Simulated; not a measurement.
The gradient vanishes at this geometry of Cl3HOTi, reached from a start meant as TiCl3(OH).

```xyz
6

Ti     0.5817    -0.2211    -0.3360
Cl    -1.6468     0.9662    -0.3391
Cl     0.0983    -0.3617     1.9181
Cl     0.5004    -2.0617    -1.5700
O      1.8748     1.0494    -0.6066
H     -1.4084     0.6289     0.9337
```
Charge 0, spin multiplicity 3.

Question: A frequency calculation with PBE0/def2-TZVP, unrestricted follows. What does it show?

Answer: Minimum. Harmonic wavenumbers (cm⁻¹): 59, 79, 100, 107, 142, 228, 351, 432, 489, 512, 705, 2302. Another start of this set ends 163.7 kJ/mol lower at this level (the intended structure, bonds Ti1–Cl2, Ti1–Cl3, Ti1–Cl4, Ti1–O5, O5–H6; Cs). At this point <S²> = 2.00. The multiplicity was held at 3; other spin states were not compared, and one may lie lower.
